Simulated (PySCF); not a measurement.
Geometry (Å), atoms numbered from 1 in this order:
```xyz
18

C     2.548    0.512   -0.015
O     1.191    0.275   -0.220
C     0.507   -0.142    0.928
C    -0.949   -0.375    0.572
C    -1.138   -1.593   -0.326
Ge   -1.703    1.250   -0.265
H     2.721    1.304    0.741
H     2.984    0.838   -0.969
H     3.080   -0.400    0.322
H     0.962   -1.077    1.325
H     0.594    0.623    1.728
H    -1.504   -0.517    1.515
H    -0.555   -1.482   -1.253
H    -2.193   -1.741   -0.605
H    -0.795   -2.513    0.176
H    -1.231    2.506    0.495
H    -1.306    1.361   -1.746
H    -3.244    1.179   -0.182
```

Geometry: PBE0-D3(BJ)/def2-SVP; GIAO shifts from PySCF, gas phase, non-relativistic, averaged over equivalent atoms.

At PBE0/pcSseg-1 (186 basis functions, 23 s wall time on 1 thread of an Arm Neoverse V2, shared host):
```csv
atoms,δ (ppm)
C3,78.8
C1,59.1
C4,23.7
C5,17.6
O2,26.8
Ge6,-204.2
H16/H17/H18,3.77
H7/H8/H9,3.29
H11,3.26
H10,3.19
H13/H14/H15,1.21
H12,1.15
```

Shifts are taken against calculated references (same method and geometry level): ¹³C (184.41 ppm) and ¹H (31.27 ppm) vs TMS; H2O for ¹⁷O (334.56 ppm); ⁷³Ge (1330.28 ppm) against GeMe4.

Question: Estimate the result of repeating the calculation with wB97X-D/pcSseg-1.

Answer: 
| atoms | δ at wB97X-D/pcSseg-1 | change |
| --- | --- | --- |
| C3 | 78.1 | -0.7 |
| C1 | 59.3 | +0.2 |
| C4 | 22.2 | -1.5 |
| C5 | 17.6 | +0.0 |
| O2 | 20.8 | -6.0 |
| Ge6 | -202.9 | +1.3 |
| H16/H17/H18 | 3.75 | -0.02 |
| H7/H8/H9 | 3.28 | -0.01 |
| H11 | 3.21 | -0.05 |
| H10 | 3.16 | -0.03 |
| H13/H14/H15 | 1.20 | -0.01 |
| H12 | 1.02 | -0.13 |

δ = σ(ref) − σ, references computed at the same level: TMS for ¹³C (184.54 ppm), ¹H (31.38 ppm); H2O for ¹⁷O (333.19 ppm); ⁷³Ge (1329.87 ppm) vs GeMe4.

The largest change is at O2 (ether oxygen). Cost: 186 basis functions, 31 s wall time on 1 thread of an Arm Neoverse V2, shared host. The order of the carbon signals is the same at both levels.

Relativistic effects, spin–orbit coupling among them, are left out; they matter for Ge and for the light atoms bonded to it. Experimental scales use liquid or dissolved standards, which lie at an offset from isolated H2O (liquid H2O: subtract about 36 ppm).
